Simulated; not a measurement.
Results at the PBE0-D4/def2-TZVP geometry: size of the dipole moment (PBE/def2-TZVPP) 2.19 D; LUMO energy (B3LYP/def2-TZVPP) 0.38 eV; HOMO–LUMO gap (ωB97M-V/def2-TZVPP) 12.73 eV.

Each molecule was computed in one conformer, which needn't be the lowest.

Q: Which molecule gave them?
A. `C=C(I)BC`
B. `C=CCCF`
C. `C[C](F)(F)[GeH3]`
D. `[CH3][GeH2][CH](F)F`

A: D. The others give `C[C](F)(F)[GeH3]`: 1.84, 0.33, 12.84; `C=C(I)BC`: 1.10, -2.25, 9.18; `C=CCCF`: 1.55, -0.11, 12.07.

B3LYP here is the variant with VWN-RPA as its local correlation; programs differ in this.

Wall time of a run on species here: PBE0-D4/def2-TZVP vibrational analysis, 1.9 min. It ran on 4 threads (processor not recorded). Development build of the program.
